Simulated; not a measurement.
Results of a calculation; reference values are marked as such.
Cn I, 112 electrons, occupied as [Rn] 5f14 6d9 7s2 6f1 (a chosen configuration; the ground configuration is not known).

Code: a radial shooting solver on a logarithmic mesh with Libxc functionals. Model: scalar-relativistic Kohn-Sham, PBE, spin-unpolarised, spherical densities, point nucleus.

Energy parts (hartree):
| part | energy |
|---|---|
| total | -47069.6975 |
| kinetic | 63574.7467 |
| electron-nucleus | -126650.1117 |
| Hartree | 16690.3220 |
| exchange-correlation | -684.6545 |

Orbitals (lengths in bohr, moments of r in powers of bohr; r(max) is where P^2 peaks):
orbital,occ.,eigenvalue (hartree),<r>,r(max)
1s,2,-7122.335,0.009712,0.005187
2s,2,-1450.741,0.04088,0.03401
2p,6,-1080.008,0.04156,0.03185
3s,2,-388.5179,0.1070,0.09875
3p,6,-289.8701,0.1173,0.1080
3d,10,-231.9583,0.1083,0.08952
4s,2,-110.9862,0.2284,0.2192
4p,6,-79.17576,0.2578,0.2468
4d,10,-57.14362,0.2663,0.2496
4f,14,-36.68632,0.2528,0.2103
5s,2,-28.88877,0.4511,0.4372
5p,6,-18.34676,0.5247,0.5035
5d,10,-10.33675,0.5922,0.5538
5f,14,-3.01477,0.7093,0.6127
6s,2,-5.40413,0.9219,0.8671
6p,6,-2.59058,1.163,1.060
6d,9,-0.61368,1.678,1.380
6f,1,-0.01596,17.34,16.63
7s,2,-0.62255,2.297,2.003
7p,0,-0.21598,3.534,2.938
7d,0,-0.03954,10.36,8.875

The highest occupied level is 6f at -0.434 eV. The configuration is held as typed, so some empty levels lie below it. The density falls to 0.001 e/bohr^3 at r = 4.03 bohr. Summed over all electrons, <r^2> = 395.9 bohr^2, which gives a Langevin (diamagnetic) susceptibility term of -314 x 10^-6 cm^3/mol.

Run on one thread of a shared host, so times are rough (Arm Neoverse N1): 0.35 s of CPU time, 0.35 s wall, 18 iterations on 2728 mesh points.
